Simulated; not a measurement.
Cr2C2, relaxed as a singlet with RKS PBE-D4/def2-SVP, starting from the GFN1-xTB geometry. Force threshold 0.02 eV/Å.

The restricted singlet is unstable towards broken spin symmetry at other levels; at PBE-D4/def2-SVP this wasn't settled. At PBE-D4/def2-SVP a triplet of charge 0 lies 0.26 eV below the restricted singlet, each at its own geometry. The structure comes from a short search, and lower isomers may exist.

Start:

```xyz
4

Cr   -0.8135   -0.1240    1.0999
Cr   -0.8416    0.0204   -1.0855
C     0.8647   -0.4934    0.3310
C     0.7903    0.5970   -0.3454
```

```json
{"step": "1", "energy (eV)": "-58886.0761", "largest force component (eV/Å)": "4.370", "SCF passes": "55"}
{"step": "2", "energy (eV)": "-58887.4026", "largest force component (eV/Å)": "3.349", "SCF passes": "42"}
{"step": "3 (rejected)", "energy (eV)": "-58887.3761", "largest force component (eV/Å)": "8.237", "SCF passes": "50"}
{"step": "4", "energy (eV)": "-58887.8081", "largest force component (eV/Å)": "1.844", "SCF passes": "42"}
{"step": "5", "energy (eV)": "-58888.0115", "largest force component (eV/Å)": "1.167", "SCF passes": "40"}
{"step": "6", "energy (eV)": "-58888.0334", "largest force component (eV/Å)": "0.652", "SCF passes": "44"}
{"step": "7", "energy (eV)": "-58888.0483", "largest force component (eV/Å)": "0.345", "SCF passes": "35"}
{"step": "8", "energy (eV)": "-58888.0553", "largest force component (eV/Å)": "0.119", "SCF passes": "37"}
{"step": "9", "energy (eV)": "-58888.0569", "largest force component (eV/Å)": "0.043", "SCF passes": "37"}
{"step": "10", "energy (eV)": "-58888.0570", "largest force component (eV/Å)": "0.022", "SCF passes": "38"}
{"step": "11", "energy (eV)": "-58888.0570", "largest force component (eV/Å)": "0.001", "SCF passes": "22"}
```

Force components are those of the run's own axes.

End:

```xyz
4

Cr   -0.898   -0.120    0.853
Cr   -0.920    0.006   -0.837
C     0.947   -0.501    0.357
C     0.871    0.615   -0.373
```

By distances, no bond broke or formed. The bond that changes most is Cr1–Cr2, from 2.19 to 1.70 Å (atoms count from 1).

No frequencies were taken in this run, so the end may be a saddle point.

Run time 5.5 s (4 threads of AMD EPYC 9R45 on a shared host).
